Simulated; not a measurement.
Reactions of C$_{8}$H$_{16}$, SMILES `CC(C)=CC(C)(C)C`.

Program: an electronic-structure code. Geometries: PBE0-D4/def2-TZVP. ΔE: electronic, gas phase. CCSD(T)/CBS is the MP2 limit (def2-TZVPP, def2-QZVPP) plus CCSD(T) − MP2 in def2-TZVPP, frozen cores. This one scheme is used for every species. def2 core potentials past Kr. For Cd outer-core shells are correlated without core-valence functions, which leaves a few kJ/mol of doubt a bond. Each species was taken in one conformer, which may not be the lowest.

Problem. Order these by ΔE at CCSD(T)/CBS, lowest first. (Estimate.)
A. `CC(C)=CC(C)(C)C` → `C[C@H]1CC[C@H](C)CC1`
B. `CC(C)=CC(C)(C)C` + H–F → `CC(C)=CF` + `CC(C)C`
C. `CC(C)=CC(C)(C)C` + `[CH3][Cd][OH]` → `[CH3][Cd][O]C(C)(C)C` + `C=C(C)C`

Solution. A (-0.91 eV), C (+0.17 eV), B (+0.40 eV).

Largest T1 diagnostic: 0.014, for `[CH3][Cd][OH]`.

Wall-clock times of runs on species here: PBE0-D4/def2-TZVP vibrational analysis (4 runs), 1.2 to 95 s each. They ran on 2 to 4 threads of various Arm Neoverse and Intel Xeon processors (where recorded). Some shared hosts; development build.
